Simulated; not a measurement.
Dy+, 65 electrons, occupied as [Xe] 4f10 6s0.75 5d0.25 (fractional occupations, a model configuration). All-electron calculation, Dirac Kohn-Sham, PBEsol, spin-unpolarised, spherical densities, finite nucleus; open shells are shared between the two j in proportion to 2j + 1; Fermi nuclear charge, rms radius 5.2218 fm. Program: a radial shooting solver on a logarithmic mesh with Libxc functionals.

Unscreened Slater integrals over Kohn-Sham orbitals (eV). Large and small components are both included. Empty in this configuration: 6p1/2.

integral           value
F0(5d5/2,5d5/2)   8.6799
F2(5d5/2,5d5/2)   4.2640
F4(5d5/2,5d5/2)   2.7266
F0(5d5/2,5d3/2)   8.8156
F2(5d5/2,5d3/2)   4.3305
G2(5d5/2,5d3/2)   4.3282
G4(5d5/2,5d3/2)   2.7690
F0(5d5/2,6s1/2)   7.2657
G2(5d5/2,6s1/2)   2.6754
F0(5d5/2,4f7/2)   11.531
F2(5d5/2,4f7/2)   2.5113
F4(5d5/2,4f7/2)   1.1991
G1(5d5/2,4f7/2)   1.3970
G3(5d5/2,4f7/2)   1.0109
G5(5d5/2,4f7/2)  0.74150
F0(5d5/2,6p1/2)   6.1418
G3(5d5/2,6p1/2)   1.4134
F0(5d3/2,5d3/2)   8.9580
F2(5d3/2,5d3/2)   4.4053
F0(5d3/2,6s1/2)   7.3342
G2(5d3/2,6s1/2)   2.5922
F0(5d3/2,4f7/2)   11.865
F2(5d3/2,4f7/2)   2.6670
G3(5d3/2,4f7/2)   1.0940
G5(5d3/2,4f7/2)  0.80151
F0(5d3/2,6p1/2)   6.1810
G1(5d3/2,6p1/2)   1.9494
F0(6s1/2,6s1/2)   6.5696
F0(6s1/2,4f7/2)   8.5417
G3(6s1/2,4f7/2)  0.34013
F0(6s1/2,6p1/2)   5.7625
G1(6s1/2,6p1/2)   3.6570
F0(4f7/2,4f7/2)   29.294
F2(4f7/2,4f7/2)   13.429
F4(4f7/2,4f7/2)   8.3367
F6(4f7/2,4f7/2)   5.9736
F0(4f7/2,6p1/2)   6.8758
G4(4f7/2,6p1/2)  0.19245
F0(6p1/2,6p1/2)   5.2356

The calculation behind this took 0.17 s on one thread (processor not recorded).
